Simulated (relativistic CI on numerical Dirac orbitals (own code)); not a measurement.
What each ingredient does to the levels of Fr⁷⁸⁺

Base calculation: Dirac-Coulomb-Breit CI, orbitals from a KLI potential per configuration, QED by a radiative potential, unscaled Slater integrals.

CI space (outside the closed core 1s2): 2s²2p⁵, 2s2p⁶, 2s²2p⁴3s, 2p⁶3s, 2s²2p⁴3p, 2p⁶3p, 2s²2p⁴3d, 2p⁶3d, 2s2p⁵3s, 2s2p⁵3p, 2s2p⁵3d, 2s²2p⁴4s, 2s²2p⁴4p, 2s²2p⁴4d, 2s²2p⁴4f, 2s²2p³3s², 2s²2p³3s3p, 2s²2p⁴5s, 2s²2p³3s3d, 2s²2p⁴5p, 2s²2p³3p², 2s²2p⁴5d, 2s2p⁵4s, 2s²2p⁴5f, 2s²2p⁴5g, 2s2p⁵4p, 2s²2p³3p3d, 2s2p⁵4d, 2s2p⁵4f, 2s2p⁴3s², 2s²2p³3d², 2s2p⁴3s3p, 2s2p⁴3s3d, 2s2p⁴3p², 2s2p⁵5s, 2s2p⁴3p3d. Levels of other configurations are missing.

Variants: (1) P86 correlation estimate; (2) QED terms removed. Shifts of the energy above 2s²2p⁵ ²P°3/2, in eV, for the lowest level and the first level of each name with at least 55 % of one term (blank where a level changes its place among those of its configuration and J or its character, or is not in the variant):

```csv
Level,Base,Δ(1),Δ(2)
2s²2p⁵ ²P°3/2,0.0,0.0,0.0
2s²2p⁵ ²P°1/2,2980.3,0.0,-1.2
2s2p⁶ ²S1/2,3604.5,+0.1,+30.2
2s²2p⁴3s ⁴P5/2,11708.7,+1.3,-4.0
2s²2p⁴3s ²P3/2,11722.7,+1.3,-4.0
2s²2p⁴3s ²S1/2,11792.7,+1.3,-4.0
2s²2p⁴3p ²P°1/2,11966.6,+1.3,+5.0
2s²2p⁴3p ⁴D°7/2,12733.0,+1.3,+4.5
2s²2p⁴3d ²D3/2,12994.8,+1.1,+6.5
2s²2p⁴3d ⁴F9/2,13101.9,+1.1,+6.0
2s²2p⁴3d ²P1/2,13120.0,+1.1,+6.0
2s²2p⁴3s ⁴P3/2,14707.0,+1.3,-5.1
2s²2p⁴3s ²P1/2,14719.1,+1.3,-5.1
2s²2p⁴3s ²D5/2,14726.3,+1.3,-5.1
```

At this charge energies of transitions that change n are usually good to better than 1 %, and those within a shell (Δn = 0) to a few per cent.

Ionisation energy from the two ground configurations alone: base 22723.5 eV; QED terms removed 22729.9 eV. The NIST ASD value (theoretical) is 22730 eV.

LS names give the leading component of a level, which can be under half, so a name can repeat, a term be missing and a line seem to break the LS rules.

Cost: 3 timed runs behind this took 2 to 5.4 s of wall time each, on one thread (processor not recorded).
